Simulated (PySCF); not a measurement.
Intended: NP, triplet, at a GFN2-xTB geometry (a higher spin typed on purpose: for a closed-shell molecule this is an excited state), PySCF with BLYP/6-31G, TDA.

The PySCF input:
```python
from pyscf import gto, scf, dft, tdscf

mol = gto.Mole()
mol.atom = '''
    N    -0.00000000   -0.00000000   -1.04210898
    P     0.00000000    0.00000000    0.48631752
'''
mol.basis = '6-31g'
mol.spin = 2
mol.verbose = 3
mol.build()

mf = dft.UKS(mol)
mf.xc = 'blyp'
mf.kernel()
td = mf.TDDFT_TDA()
td.nstates = 5
td.kernel()
td.analyze()
```

What the program printed (banner, timings and long lists left out):

```
converged SCF energy = -395.848003866193  <S^2> = 2.0072675  2S+1 = 3.0048411
Traceback (most recent call last):
  File "input.py", line 16, in <module>
  File "site-packages/pyscf/scf/hf.py", line 1813, in __getattr__
AttributeError: 'UKS' object has no attribute 'TDDFT_TDA'
```

Task: What went wrong, and how is it mended?

Result: The class name is misspelt. The run stops with an error: `AttributeError: 'UKS' object has no attribute 'TDDFT_TDA'`. Mend: TDA.
```diff
 mf.kernel()
-td = mf.TDDFT_TDA()
+td = mf.TDA()
 td.nstates = 5
```
The mended run converges to -395.84800 Eh.
